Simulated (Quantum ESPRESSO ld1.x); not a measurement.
The run below uses ld1.x (Quantum ESPRESSO 7.5).

```
 &input
    zed=51.0,
    iswitch=1,
    rel=1,
    lsd=1,
    dft='SLA-VWN',
    config='[Kr] 4d10 5s2 5p2',
    prefix='ld1',
    max_out_wfc=37,
    file_charge='ld1.rho',
 /
```

Command: `OMP_NUM_THREADS=1 ld1.x < ld1.in > ld1.out`

Output (excerpt):

```
     Program LD1 v.7.5 starts

     --------------------------- All-electron run ----------------------------

     scalar relativistic calculation

     atomic number is 51.00
     dft =SLA-VWN   lsd =1 sic =0 latt =0  beta=0.20 tr2=1.0E-14
     Exchange-correlation= SLA-VWN
                           (   1   2   0   0   0   0   0)
     mesh =2069 r(mesh) = 100.70288 a.u. xmin = -8.00 dx = 0.00800
     1 Ry =  13.60569312 eV, c = 137.03599908

     n l     nl                  e(Ry)          e(Ha)          e(eV)
     1 0     1S 1( 1.00)     -2225.4943     -1112.7472    -30279.3928
     2 0     2S 1( 1.00)      -339.2541      -169.6271     -4615.7876
     2 1     2P 1( 3.00)      -304.8097      -152.4048     -4147.1467
     3 0     3S 1( 1.00)       -66.9769       -33.4884      -911.2666
     3 1     3P 1( 3.00)       -55.7478       -27.8739      -758.4875
     4 0     4S 1( 1.00)       -11.5420        -5.7710      -157.0371
     4 1     4P 1( 3.00)        -8.0961        -4.0480      -110.1524
     3 2     3D 1( 5.00)       -38.5609       -19.2804      -524.6475
     4 2     4D 1( 5.00)        -3.0967        -1.5484       -42.1328
     5 0     5S 1( 1.00)        -1.5766        -0.7883       -21.4504
     5 1     5P 1( 2.00)        -0.9366        -0.4683       -12.7430
     1 0     1S 2( 1.00)     -2225.4903     -1112.7452    -30279.3382
     2 0     2S 2( 1.00)      -339.2522      -169.6261     -4615.7619
     2 1     2P 2( 3.00)      -304.8066      -152.4033     -4147.1055
     3 0     3S 2( 1.00)       -66.9733       -33.4867      -911.2187
     3 1     3P 2( 3.00)       -55.7440       -27.8720      -758.4353
     4 0     4S 2( 1.00)       -11.5343        -5.7672      -156.9323
     4 1     4P 2( 3.00)        -8.0872        -4.0436      -110.0314
     3 2     3D 2( 5.00)       -38.5573       -19.2787      -524.5993
     4 2     4D 2( 5.00)        -3.0790        -1.5395       -41.8917
     5 0     5S 2( 1.00)        -1.4847        -0.7424       -20.2011
     5 1     5P 2( 0.00)        -0.8410        -0.4205       -11.4429

     final scf error:  9.5E-15 reached in  31 iterations

     Etot =  -12951.398375 Ry,   -6475.699187 Ha, -176212.751797 eV
     Total magnetization:    2.00 Bohr mag.

     Ekin =   13542.497249 Ry,    6771.248624 Ha,  184255.061684 eV
     Encl =  -31303.986353 Ry,  -15651.993176 Ha, -425912.431844 eV
     Eh   =    5138.851099 Ry,    2569.425549 Ha,   69917.631057 eV
     Exc  =    -328.760369 Ry,    -164.380185 Ha,   -4473.012694 eV
```

Run on one thread of a shared host, so times are rough (Intel(R) Xeon(R) Processor @ 2.60GHz): 0.63 s of CPU time, 1.5 s wall, 31 iterations on 2069 mesh points.
